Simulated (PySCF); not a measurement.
Atoms are numbered as in `[CH3:1][O:2][C@@H:3]1[CH2:4][C@H:5]([F:6])[CH2:7][C@@H:8]2[O:9][C@H:10]12`. Hydrogens are named by the atom that carries them. Ha(C4), Ha(C7) are cis to O2 on the ring; Hb(C4), Hb(C7) are trans to O2 on the ring.

Theory: structure optimised with GFN2-xTB, σ from GIAO-PBE0/pcSseg-1, in PySCF (one conformer, non-relativistic Hamiltonian, fast rotation and ring inversion assumed for equivalent nuclei, in vacuum).

Shifts are taken against calculated references (same method and geometry level): ¹³C and ¹H against TMS; ¹⁷O against H2O; ¹⁹F against CFCl3.

```
 atoms  nucleus  count  Hirshfeld charge  δ (ppm)
    O2      ¹⁷O      1             -0.14     36.8
Hb(C4)       ¹H      1              0.05        ?
 H(C1)       ¹H      3              0.04        ?
    C4      ¹³C      1             -0.09        ?
Ha(C4)       ¹H      1              0.04     1.90
 H(C3)       ¹H      1              0.03     3.46
    C8      ¹³C      1              0.03        ?
    C1      ¹³C      1             -0.04     58.6
   C10      ¹³C      1              0.01     48.9
    O9      ¹⁷O      1             -0.15     37.6
 H(C8)       ¹H      1              0.05        ?
H(C10)       ¹H      1              0.04     3.08
 H(C5)       ¹H      1              0.04     4.54
    C7      ¹³C      1             -0.08        ?
    C3      ¹³C      1              0.04     81.8
Ha(C7)       ¹H      1              0.05     2.07
Hb(C7)       ¹H      1              0.05     2.20
    C5      ¹³C      1              0.07     91.3
    F6      ¹⁹F      1             -0.12   -203.9
```

Fill in the missing shifts.

## Answers


- C8: 47.6 ppm, epoxide ring carbon; deshielded by the electronegative neighbour
- C4: 36.3 ppm, sp3 CH2 in a ring; saturated and bonded to C and H only
- C7: 35.6 ppm, sp3 CH2 in a ring; saturated and bonded to C and H only
- H(C1): 3.73 ppm, hydrogen on a methyl carbon bonded to O; its carbon carries O, which withdraws density
- H(C8): 2.81 ppm, hydrogen on an epoxide ring carbon; its carbon carries O, hence the downfield position
- Hb(C4): 1.95 ppm, hydrogen on an sp3 CH2 in a ring

Shifts are as computed. Against solution values, carbons near 30 ppm lie about +3 ppm off and those near 130 ppm about +5 ppm. Of 1211 compounds with measured shifts, 218 miss one by over three times the rms of a fit or turn the order of signals round; such compounds aren't used in these exercises. Unscaled 19F shifts against computed CFCl3 carry errors that often reach 10 to 50 ppm. Experimental scales use liquid or dissolved standards, which lie at an offset from isolated H2O (liquid H2O: subtract about 36 ppm).

Cost: the PBE0/pcSseg-1 NMR shielding run behind this (21 atoms in its input) took 46 s of wall time on one thread (processor not recorded).
